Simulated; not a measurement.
Neutral actinium inside a hard spherical wall (all orbitals vanish at R), configuration held at [Rn] 6d1 7s2 and not refilled when levels cross. Calculated with a radial shooting solver on a logarithmic mesh with Libxc functionals: scalar-relativistic Kohn-Sham, PBE, spin-polarised, spherical densities, point nucleus; open shells are filled with parallel spins first (spin-orbit coupling, left out, can overturn this in heavy ions). Eigenvalues in eV for spin up, with the zero of energy where the potential of the charges vanishes at infinity; a dash marks a level that is unbound or too diffuse for the functional's potential to be trusted. A positive occupied level is held by the wall or, in an anion where self-interaction has pushed it up, behind a barrier. The pressure on the wall is -dE/dV.

| R (bohr) | E (hartree) | kinetic (hartree) | e(6s) | e(6p) | e(7s) | e(6d) | e(7p, empty) | e(7d, empty) | pressure (GPa) |
|---|---|---|---|---|---|---|---|---|---|
| free | -25703.8815 | 29867.714 | -40.625 | -20.233 | -4.112 | -2.441 | -1.277 | - | 0 |
| 20 | -25703.8815 | 29867.714 | -40.625 | -20.233 | -4.112 | -2.441 | -1.276 | 0.583 | < 0.0001 |
| 10 | -25703.8775 | 29867.749 | -40.394 | -20.011 | -3.941 | -2.250 | -0.819 | 3.183 | 0.0894 |
| 7 | -25703.8144 | 29868.107 | -38.933 | -18.636 | -2.513 | -0.959 | 1.860 | 9.666 | 3.00 |
| 6 | -25703.7080 | 29868.599 | -37.580 | -17.397 | -0.684 | 0.413 | 4.976 | 15.571 | 10.9 |
| 3.5 | -25700.9060 | 29880.100 | -24.793 | -4.686 | 31.223 | 18.825 | 49.456 | 78.327 | 802 |
| 3 | -25697.6019 | 29892.458 | -15.879 | 5.893 | 60.470 | 34.684 | 85.579 | 123.10 | 2580 |
| 1.5 | -25575.5171 | 30271.861 | 219.54 | 293.95 | 674.21 | 389.33 | 764.44 | 860.10 | 358000 |

Run times: 8 timed runs behind this took 0.32 to 0.37 s of wall time each (median 0.34 s), on one thread (processor not recorded).
